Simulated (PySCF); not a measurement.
Isomers of C7H8O2Si.

All values: PBE0/pcSseg-1 (PySCF) at GFN2-xTB geometries, gas phase, one conformer each.

**Question.** Rank by HOMO energy, highest first.
A. `[CH2:1]=[C:2]=[C:3]([C:4]#[C:5][SiH2:6][CH3:7])[C:8](=[O:9])[OH:10]` with C2–C3–C8–O9 1°, C3–C8–O10–H 180°
B. `[CH3:1][CH2:2][O:3][SiH2:4][C:5]#[C:6][C:7]#[C:8][CH:9]=[O:10]` with C1–C2–O3–Si4 -179°, C2–O3–Si4–C5 -57°
C. `[O:1]=[CH:2][O:3][C:4]1=[CH:5][C@@:6]2([SiH3:7])[CH:8]=[CH:9][C@@H:10]12` with O1–C2–O3–C4 1°, C2–O3–C4–C5 1°
D. `[CH3:1][C:2]#[C:3][Si@@H:4]([OH:5])[c:6]1[cH:7][cH:8][o:9][cH:10]1` with C3–Si4–O5–H -57°, C3–Si4–C6–C7 45°
E. `[CH2:1]=[CH:2][C:3](=[O:4])[C:5]1=[CH:6][C:7](=[O:8])[SiH2:9][CH2:10]1` with C1–C2–C3–O4 -6°, C2–C3–C5–C6 -39°

**Answer.** D (-6.60 eV), E (-6.84 eV), C (-7.00 eV), A (-7.22 eV), B (-8.04 eV).

**Question.** Rank by LUMO energy, highest first.
A. `[CH3:1][C:2]#[C:3][Si@@H:4]([OH:5])[c:6]1[cH:7][cH:8][o:9][cH:10]1` with C3–Si4–O5–H -57°, C3–Si4–C6–C7 45°
B. `[CH3:1][CH2:2][O:3][SiH2:4][C:5]#[C:6][C:7]#[C:8][CH:9]=[O:10]` with C1–C2–O3–Si4 -179°, C2–O3–Si4–C5 -57°
C. `[CH2:1]=[C:2]=[C:3]([C:4]#[C:5][SiH2:6][CH3:7])[C:8](=[O:9])[OH:10]` with C2–C3–C8–O9 1°, C3–C8–O10–H 180°
D. `[O:1]=[CH:2][O:3][C:4]1=[CH:5][C@@:6]2([SiH3:7])[CH:8]=[CH:9][C@@H:10]12` with O1–C2–O3–C4 1°, C2–O3–C4–C5 1°

**Answer.** A (-0.03 eV), D (-0.79 eV), C (-1.74 eV), B (-2.79 eV).

**Question.** Rank by the highest IAO charge on any atom, highest value first.
A. `[O:1]=[CH:2][O:3][C:4]1=[CH:5][C@@:6]2([SiH3:7])[CH:8]=[CH:9][C@@H:10]12` with O1–C2–O3–C4 1°, C2–O3–C4–C5 1°
B. `[CH3:1][C:2]#[C:3][Si@@H:4]([OH:5])[c:6]1[cH:7][cH:8][o:9][cH:10]1` with C3–Si4–O5–H -57°, C3–Si4–C6–C7 45°
C. `[CH3:1][CH2:2][O:3][SiH2:4][C:5]#[C:6][C:7]#[C:8][CH:9]=[O:10]` with C1–C2–O3–Si4 -179°, C2–O3–Si4–C5 -57°
D. `[CH2:1]=[CH:2][C:3](=[O:4])[C:5]1=[CH:6][C:7](=[O:8])[SiH2:9][CH2:10]1` with C1–C2–C3–O4 -6°, C2–C3–C5–C6 -39°
E. `[CH2:1]=[C:2]=[C:3]([C:4]#[C:5][SiH2:6][CH3:7])[C:8](=[O:9])[OH:10]` with C2–C3–C8–O9 1°, C3–C8–O10–H 180°

**Answer.** B (+1.166 e), C (+1.032 e), E (+0.794 e), D (+0.686 e), A (+0.602 e).

All values together:

```tsv
SMILES	μ (D)	HOMO (eV)	LUMO (eV)	lowest IAO charge (e)	highest IAO charge (e)	lowest Hirshfeld charge (e)	highest Hirshfeld charge (e)
C=C=C(C#C[SiH2]C)C(=O)O	0.93	-7.22	-1.74	-0.715 (C)	+0.794 (Si)	-0.278 (O)	+0.366 (Si)
CC#C[Si@@H](O)c1ccoc1	2.60	-6.60	-0.03	-0.789 (O)	+1.166 (Si)	-0.303 (O)	+0.419 (Si)
CCO[SiH2]C#CC#CC=O	2.75	-8.04	-2.79	-0.639 (O)	+1.032 (Si)	-0.215 (O)	+0.424 (Si)
C=CC(=O)C1=CC(=O)[SiH2]C1	2.28	-6.84	-2.85	-0.555 (C)	+0.686 (Si)	-0.235 (O)	+0.345 (Si)
O=COC1=C[C@@]2([SiH3])C=C[C@@H]12	1.77	-7.00	-0.79	-0.427 (O)	+0.602 (Si)	-0.233 (O)	+0.310 (Si)
```

Conformers: `[CH2:1]=[C:2]=[C:3]([C:4]#[C:5][SiH2:6][CH3:7])[C:8](=[O:9])[OH:10]` with C2–C3–C8–O9 1°, C3–C8–O10–H 180°; `[CH3:1][C:2]#[C:3][Si@@H:4]([OH:5])[c:6]1[cH:7][cH:8][o:9][cH:10]1` with C3–Si4–O5–H -57°, C3–Si4–C6–C7 45°; `[CH3:1][CH2:2][O:3][SiH2:4][C:5]#[C:6][C:7]#[C:8][CH:9]=[O:10]` with C1–C2–O3–Si4 -179°, C2–O3–Si4–C5 -57°; `[CH2:1]=[CH:2][C:3](=[O:4])[C:5]1=[CH:6][C:7](=[O:8])[SiH2:9][CH2:10]1` with C1–C2–C3–O4 -6°, C2–C3–C5–C6 -39°; `[O:1]=[CH:2][O:3][C:4]1=[CH:5][C@@:6]2([SiH3:7])[CH:8]=[CH:9][C@@H:10]12` with O1–C2–O3–C4 1°, C2–O3–C4–C5 1°.

Cost: 5 timed runs behind this (PBE0/pcSseg-1 NMR shielding; inputs of 18 atoms) took 48 s to 1.7 min of wall time each (median 85 s), on one thread of various Arm Neoverse and Intel Xeon processors. The hosts were shared with other jobs.
